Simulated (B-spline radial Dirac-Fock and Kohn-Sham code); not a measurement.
## Compton profile of Po⁴⁴⁺

System: the Po⁴⁴⁺ ion in the configuration 1s2 2s2 2p6 3s2 3p6 3d10 4s2 4p6 4d4.

Method: the impulse approximation on configuration-average Dirac-Fock orbitals. Computed with a radial atomic solver. pz is in atomic units of momentum; subshell profiles are per electron, for a selection of subshells; open shells are spread over both j values by their weights.

```tsv
pz	J total	J 2p1/2	J 2p3/2	J 3p1/2	J 4d5/2
0	1.741	0.0147	0.0169	0.0383	0.0578
0.5	1.736	0.0147	0.0169	0.0383	0.0578
0.6	1.733	0.0147	0.0169	0.0383	0.0578
0.8	1.727	0.0147	0.0169	0.0383	0.0578
1	1.720	0.0147	0.0169	0.0383	0.0578
1.2	1.711	0.0147	0.0169	0.0383	0.0578
1.4	1.700	0.0147	0.0169	0.0383	0.0578
1.6	1.687	0.0147	0.0169	0.0383	0.0578
1.8	1.673	0.0147	0.0169	0.0383	0.0578
2	1.657	0.0147	0.0169	0.0382	0.0577
2.5	1.609	0.0147	0.0169	0.0382	0.0576
3	1.551	0.0147	0.0169	0.0380	0.0571
4	1.412	0.0147	0.0169	0.0375	0.0550
5	1.256	0.0147	0.0168	0.0364	0.0504
7	0.9604	0.0146	0.0167	0.0326	0.0342
10	0.6708	0.0144	0.0163	0.0236	0.0114
15	0.4057	0.0134	0.0148	0.00903	0.00333
20	0.2442	0.0117	0.0123	0.00277	0.00294
30	0.1007	0.00750	0.00686	0.00146	0.000866
40	0.04847	0.00415	0.00327	0.00115	0.000189
60	0.01578	0.00114	0.000675	0.000363	1.20e-05
100	0.003474	0.000125	4.46e-05	3.76e-05	< 1e-6
```

J(0) = 1.741. The 4p3/2 subshell gives the largest part, 18 %.

Mean momentum ⟨p⟩ by subshell (a.u.): 1s1/2 94.3, 2s1/2 33.7, 2p1/2 44.0, 2p3/2 37.2, 3s1/2 17.2, 3p1/2 20.4, 3p3/2 18.4, 3d3/2 22.0, 3d5/2 21.4, 4s1/2 10.3, 4p1/2 11.5, 4p3/2 10.8, 4d3/2 12.2, 4d5/2 12.0.
